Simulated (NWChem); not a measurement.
# BH$_{2}$OClF$_{2}$; SMILES of its parts B(Cl)(F)F.O

```xyz
7

B      0.2426     0.2309     0.0031
F      0.7096     0.7662     1.1670
F      0.7524     0.7712    -1.1396
Cl    -0.0607    -1.5452    -0.0038
O     -1.3824     0.9699    -0.0286
H     -1.3193     1.6071    -0.7718
H     -1.3963     1.5174     0.7851
```
Atoms are numbered in this order, from 1.

Program: NWChem. All runs use the structure optimised with PBE-D3(BJ)/def2-SVP. Static field.

Q: What does the run give for Hartree-Fock/def2-SVP? Quantities: isotropic polarisability (bohr³); anisotropy (bohr³).

A: 
```yaml
isotropic polarisability (bohr³): 22.7
anisotropy (bohr³): 7.9
```
